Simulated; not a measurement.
Values are calculated unless marked as measured or tabulated.
Coulomb parameter of the 5f shell of the thorium ion Th+ in the model configuration [Rn] 5f0.5 6d1 7s1.5, as a second difference U = [E(n + 0.5) + E(n - 0.5) - 2 E(n)] / (0.5)^2 with all orbitals relaxed. "Bare": the charge of the atom changes with n. "Screened": the 7s shell takes up the change at fixed total charge, which measures U(5f,5f) + U(7s,7s) - 2 U(5f,7s). Code: a radial shooting solver on a logarithmic mesh with Libxc functionals. Model: scalar-relativistic Kohn-Sham, r2SCAN, spin-unpolarised, spherical densities, finite nucleus; meta-GGA in the generalised Kohn-Sham scheme; Fermi nuclear charge, rms radius 5.7848 fm.

| case | configuration | E - E(n) (eV) |
|---|---|---|
| start | [Rn] 5f0.5 6d1 7s1.5 | 0.000 |
| bare +0.5 | [Rn] 5f1 6d1 7s1.5 | -3.063 |
| bare -0.5 | [Rn] 6d1 7s1.5 | 5.705 |
| screened +0.5 | [Rn] 5f1 6d1 7s1 | 0.729 |
| screened -0.5 | [Rn] 6d1 7s2 | -0.034 |

U(bare) = 10.570 eV, U(screened by 7s) = 2.781 eV, against the Slater integral F0(5f,5f) = 15.421 eV with frozen orbitals.

Time and hardware: 5 timed runs behind this took 0.15 to 0.17 s of wall time each (median 0.16 s), on one thread (processor not recorded).
